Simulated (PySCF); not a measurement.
The PySCF input:
```python
from pyscf import gto, scf

mol = gto.Mole()
mol.atom = '''
    C     1.298426   -0.000350   -0.000139
    C    -0.000000   -0.000000   -0.000000
    C    -1.298426    0.000350    0.000139
    H     1.890776   -0.734607   -0.542867
    H     1.891288    0.733588    0.542461
    H    -1.890815    0.888706   -0.210728
    H    -1.891249   -0.887687    0.211134
'''
mol.basis = 'def2-svpd'
mol.charge = 1
mol.spin = 1
mol.verbose = 4
mol.build()

mf = scf.UHF(mol)
mf.kernel()
```

What does this run give for the number of basis functions, Mulliken (on the basis functions themselves) charges in atom order, <S^2>?


```yaml
number_of_basis_functions: 92
Mulliken (on the basis functions themselves) charges in atom order: C1 -0.10, C2 0.56, C3 -0.10, H4 0.16, H5 0.16, H6 0.16, H7 0.16
"<S^2>": 0.843
```

These values belong to the state on which the SCF converged, which isn't shown to be the lowest.
